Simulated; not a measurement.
Reactions of `O[SiH2]PS`.

Calculated with an electronic-structure code (gas phase, PBE0-D4/def2-TZVP geometries, no zero-point term in ΔE). CBS: MP2 limit from def2 TZ/QZ plus the TZ coupled-cluster correction, frozen cores. This one scheme is used for every species. DFT in def2-TZVPP. B3LYP here is the variant with VWN-RPA as its local correlation; programs differ in this. def2 core potentials past Kr. For Ge, Sn outer-core shells are correlated without core-valence functions, which leaves a few kJ/mol of doubt a bond. Scalar relativity is left out up to krypton. Each species was taken in one conformer, which may not be the lowest.

```json
{"reaction": "`O[SiH2]PS` + `C#C` → `PS` + `C#C[SiH2]O`", "CCSD(T)/CBS(def2) (kJ/mol)": "-17"}
{"reaction": "`O[SiH2]PS` + `C=CN[SiH2]C` → `C[SiH2]NPS` + `C=C[SiH2]O`", "CCSD(T)/CBS(def2) (kJ/mol)": "-25"}
{"reaction": "`O[SiH2]PS` + `C#CO` → `OPS` + `C#C[SiH2]O`", "CCSD(T)/CBS(def2) (kJ/mol)": "-130"}
{"reaction": "`O[SiH2]PS` + `[OH][SnH2][NH][SiH3]` → `[SiH3]NPS` + `O[SiH2][SnH2][OH]`", "CCSD(T)/CBS(def2) (kJ/mol)": "25"}
{"reaction": "`O[SiH2]PS` → `OPS` + `[SiH2]`", "CCSD(T)/CBS(def2) (kJ/mol)": "337"}
{"reaction": "`O[SiH2]PS` + `C[SiH2]N` → `C[SiH2]NPS` + `O[SiH3]`", "CCSD(T)/CBS(def2) (kJ/mol)": "?"}
{"reaction": "`O[SiH2]PS` + `[OH][GeH2][OH]` → `O[SiH2][O][GeH2][OH]` + `PS`", "CCSD(T)/CBS(def2) (kJ/mol)": "-106"}
{"reaction": "`O[SiH2]PS` + H₂O → `OPS` + `O[SiH3]`", "CCSD(T)/CBS(def2) (kJ/mol)": "?"}
{"reaction": "`O[SiH2]PS` → `O[SiH](P)S`", "CCSD(T)/CBS(def2) (kJ/mol)": "-64"}
{"reaction": "`O[SiH2]PS` + `C=C[SiH](O)O` → `C=C[SiH](O)O[SiH2]O` + `PS`", "CCSD(T)/CBS(def2) (kJ/mol)": "?"}
```

Question: Fill in the missing values. (An estimate is asked.)

Answer: Computed: `O[SiH2]PS` + `C[SiH2]N` → `C[SiH2]NPS` + `O[SiH3]`: +18.5 kJ/mol; `O[SiH2]PS` + H₂O → `OPS` + `O[SiH3]`: +19.2 kJ/mol; `O[SiH2]PS` + `C=C[SiH](O)O` → `C=C[SiH](O)O[SiH2]O` + `PS`: -105.6 kJ/mol.

Largest T1 diagnostic: 0.014, for `[SiH2]`.

Wall times of runs on species here (3 to 15 atoms): PBE0-D4/def2-TZVPP single point (21 runs), 0.2 to 6.5 s each on 2 to 4 threads, plus one NVIDIA H100 GPU for 2 of the runs; PBE0-D4/def2-TZVP vibrational analysis (17 runs), 0.8 s to 4 min each on 2 to 4 threads. They ran on various AMD EPYC, Arm Neoverse and Intel Xeon processors (where recorded). Some hosts and some GPUs were shared, so the times are rough. The program was a development build.
